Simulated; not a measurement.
Q: Successive ionisation energies (eV) of one element, from differences of total energies of ions in their ground configurations, starting at charge 66: 7986.8, 8128.4, 8267.7, 8450.1, 8594.6, 8736.9, 9577.6, 9735.6, 21365, 21749, 22125, 22636, 23030, 23416, 26050, 26448, 105459, 107145. All-electron calculation, scalar-relativistic Kohn-Sham, exchange-only LDA, spin-polarised, spherical densities, point nucleus; open shells are filled with parallel spins first (spin-orbit coupling, left out, can overturn this in heavy ions). Program: a radial shooting solver on a logarithmic mesh with Libxc functionals. Which element is it?

A: Polonium (Z = 84). The first species listed is Po66+ in [Ar], the last Po83+ in 1s1.

Cost: 18 timed runs behind this needed 0.02 to 0.13 s of wall time each (median 0.08 s), on one thread (processor not recorded).
